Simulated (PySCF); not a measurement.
Al(H)2(Cl)(HOMe) (CH₆AlClO), SMILES CO.[AlH2][Cl] (of its parts, which are bonded in the computed structure), neutral, multiplicity 1. Atoms are numbered in the order given.

```xyz
10

Al     1.0750     0.1468     0.3489
H      1.0718     0.5581     1.8879
H      2.2827     0.5417    -0.6111
Cl     0.0364    -1.6908    -0.0582
C     -1.6511     1.3934    -0.0963
O     -0.2627     1.3779    -0.4293
H     -1.8325     2.0083     0.7976
H     -1.9252     0.3504     0.1036
H     -2.2344     1.7661    -0.9493
H      0.0519     2.2271    -0.7626
```

Geometry optimised at PBE0-D3(BJ)/def2-SVP.

Two levels are set side by side: PBE/pcSseg-1 (PySCF) and PBE0/pcSseg-1 (PySCF). GIAO shifts against H2O (¹⁷O), HCl (³⁵Cl), TMS (¹H), TMS (¹³C) at the same level; non-relativistic, no solvent, atoms listed together averaged. Without spin–orbit terms, shifts of atoms bonded to Cl or Br come out too high at both levels. Differences are taken from unrounded values.

```tsv
quantity	PBE0
δ(³⁵Cl) of Cl4 (ppm)	-43.1
δ(¹³C) of C5 (ppm)	54.6
δ(¹⁷O) of O6 (ppm)	19.2
δ(¹H) of H10 (ppm)	1.96
```

What does PBE give, and how far is it from PBE0? (An estimate is asked for; the answer gives what the named calculation found.)


```csv
quantity,PBE,PBE minus PBE0
δ(³⁵Cl) of Cl4 (ppm),-24.9,18.2
δ(¹³C) of C5 (ppm),55.5,0.9
δ(¹⁷O) of O6 (ppm),27.6,8.4
δ(¹H) of H10 (ppm),1.73,-0.23
```

Rough cost on one machine, each run with all the roots and properties that it gave: PBE0 against PBE within a factor of 2.
